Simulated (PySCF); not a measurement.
Isomers of C4H14N2OSi2, mass 162.064 u with the commonest isotopes. Computed with PBE0/pcSseg-1 in PySCF (dipole) on a GFN2-xTB geometry, gas phase. One conformer each, none proved a minimum here; rigid rotors.

Question: Order these by dipole moment, smallest first.
A. `[CH3:1][O:2]/[CH:3]=[CH:4]/[CH2:5][Si@@H:6]([NH2:7])[SiH2:8][NH2:9]` with C1–O2–C3–C4 0°, C3–C4–C5–Si6 101°, C4–C5–Si6–N7 58°, C5–Si6–N7–H -49° and 174°, C5–Si6–Si8–N9 -58°
B. `[CH3:1][C:2](=[O:3])[NH:4][SiH2:5][CH2:6][N:7]([CH3:8])[SiH3:9]` with C1–C2–N4–Si5 -179°, C2–N4–Si5–C6 -65°, N4–Si5–C6–N7 -151°, Si5–C6–N7–C8 -63°
C. `[CH2:1]=[N:2][SiH2:3][Si@H:4]([O:5][CH3:6])[N:7]([CH3:8])[CH3:9]` with C1–N2–Si3–Si4 -119°, N2–Si3–Si4–O5 160°, Si3–Si4–O5–C6 57°, Si3–Si4–N7–C8 145°
D. `[CH3:1]/[N:2]=[CH:3]/[CH2:4][CH2:5][Si@@H:6]([NH2:7])[O:8][SiH3:9]` with N2–C3–C4–C5 123°, C3–C4–C5–Si6 66°, C4–C5–Si6–N7 -85°, C5–Si6–N7–H 170° and -52°, C5–Si6–O8–Si9 -41°

Answer: C (1.03 D), D (1.98 D), A (2.61 D), B (2.85 D).

Question: Order these by rotational constant A, smallest first.
A. `[CH3:1][CH2:2][Si@@:3]1([NH2:4])[CH2:5][O:6][CH2:7][SiH2:8][NH:9]1` with C1–C2–Si3–N4 -68°, C2–Si3–N4–H 46° and -177°, C2–Si3–C5–O6 168°, Si3–C5–O6–C7 -74°, C5–O6–C7–Si8 73°, O6–C7–Si8–N9 -45°
B. `[CH3:1][O:2]/[CH:3]=[CH:4]/[CH2:5][Si@@H:6]([NH2:7])[SiH2:8][NH2:9]` with C1–O2–C3–C4 0°, C3–C4–C5–Si6 101°, C4–C5–Si6–N7 58°, C5–Si6–N7–H -49° and 174°, C5–Si6–Si8–N9 -58°
C. `[CH3:1]/[N:2]=[CH:3]/[CH2:4][CH2:5][Si@@H:6]([NH2:7])[O:8][SiH3:9]` with N2–C3–C4–C5 123°, C3–C4–C5–Si6 66°, C4–C5–Si6–N7 -85°, C5–Si6–N7–H 170° and -52°, C5–Si6–O8–Si9 -41°
D. `[CH3:1][C:2](=[O:3])[NH:4][SiH2:5][CH2:6][N:7]([CH3:8])[SiH3:9]` with C1–C2–N4–Si5 -179°, C2–N4–Si5–C6 -65°, N4–Si5–C6–N7 -151°, Si5–C6–N7–C8 -63°

Answer: C (1369 MHz), A (1946 MHz), D (2534 MHz), B (2961 MHz).

Question: Order these by out-of-plane moment Σ m c² = (Ia + Ib − Ic)/2, smallest first.
A. `[CH3:1][C:2](=[O:3])[NH:4][SiH2:5][CH2:6][N:7]([CH3:8])[SiH3:9]` with C1–C2–N4–Si5 -179°, C2–N4–Si5–C6 -65°, N4–Si5–C6–N7 -151°, Si5–C6–N7–C8 -63°
B. `[CH3:1]/[N:2]=[CH:3]/[CH2:4][CH2:5][Si@@H:6]([NH2:7])[O:8][SiH3:9]` with N2–C3–C4–C5 123°, C3–C4–C5–Si6 66°, C4–C5–Si6–N7 -85°, C5–Si6–N7–H 170° and -52°, C5–Si6–O8–Si9 -41°
C. `[CH2:1]=[N:2][SiH2:3][Si@H:4]([O:5][CH3:6])[N:7]([CH3:8])[CH3:9]` with C1–N2–Si3–Si4 -119°, N2–Si3–Si4–O5 160°, Si3–Si4–O5–C6 57°, Si3–Si4–N7–C8 145°
D. `[CH3:1][O:2]/[CH:3]=[CH:4]/[CH2:5][Si@@H:6]([NH2:7])[SiH2:8][NH2:9]` with C1–O2–C3–C4 0°, C3–C4–C5–Si6 101°, C4–C5–Si6–N7 58°, C5–Si6–N7–H -49° and 174°, C5–Si6–Si8–N9 -58°
E. `[CH3:1][CH2:2][Si@@:3]1([NH2:4])[CH2:5][O:6][CH2:7][SiH2:8][NH:9]1` with C1–C2–Si3–N4 -68°, C2–Si3–N4–H 46° and -177°, C2–Si3–C5–O6 168°, Si3–C5–O6–C7 -74°, C5–O6–C7–Si8 73°, O6–C7–Si8–N9 -45°

Answer: C (31.77 u·Å²), D (63.31 u·Å²), A (69.35 u·Å²), E (91.13 u·Å²), B (123.70 u·Å²).

```tsv
SMILES	point group	Ia (u·Å²)	Ib (u·Å²)	Ic (u·Å²)	κ	μa (D)	μb (D)	μc (D)
C/N=C/CC[Si@@H](N)O[SiH3]	C1	369.03	752.46	874.10	-0.76	0.69	0.79	1.68
C=N[SiH2][Si@H](OC)N(C)C	C1	365.12	578.96	880.54	-0.26	0.30	0.20	0.97
CC(=O)N[SiH2]CN(C)[SiH3]	C1	199.45	1056.80	1117.55	-0.98	1.47	0.42	2.40
CC[Si@@]1(N)COC[SiH2]N1	C1	259.69	649.91	727.34	-0.87	1.06	0.30	0.27
CO/C=C/C[Si@@H](N)[SiH2]N	C1	170.65	1265.91	1309.95	-0.99	0.14	2.40	1.01
```

Time and hardware: 5 timed runs behind this (PBE0/pcSseg-1 NMR shielding; inputs of 23 atoms) took 52 to 93 s of wall time each (median 62 s), on one thread of various Arm Neoverse and Intel Xeon processors. The hosts were shared with other jobs, which can slow a run.
